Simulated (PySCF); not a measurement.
# Radial density of Es (einsteinium, neutral)

r2SCAN, [Rn] 5f10 6d1 7s2, one real determinant (an excited configuration). Computed with PySCF 2.14 in cc-pVDZ-X2C (9s8p6d4f1g, 100 functions), with scalar relativity by spin-free X2C-1e.

| r (bohr) | 4πr²ρ (e/bohr) | 4πr²(ρα − ρβ) |
| --- | --- | --- |
| 0.0111 | 137.0 | 0.0008 |
| 0.0186 | 133.6 | 0.0023 |
| 0.0313 | 191.8 | 0.0053 |
| 0.0526 | 171.8 | 0.0188 |
| 0.0885 | 179.7 | 0.1621 |
| 0.149 | 148.2 | 0.8110 |
| 0.251 | 143.9 | 1.0025 |
| 0.421 | 63.96 | 0.1780 |
| 0.709 | 44.97 | 3.9275 |
| 1.19 | 18.19 | 3.0721 |
| 2.01 | 4.869 | 0.8184 |
| 3.37 | 1.079 | 0.2659 |
| 5.67 | 0.2228 | 0.0323 |
| 9.54 | 0.002830 | -0.0006 |

Densities and radii are taken from the X2C orbitals without a picture-change correction, which distorts them close to the nucleus.

⟨L²⟩ = 40.33 against 72 for a pure L term, so this real determinant mixes terms. Spin-orbit coupling, absent here, splits the open shell strongly. ⟨S²⟩ = 8.85 against 8.75 shows spin contamination.
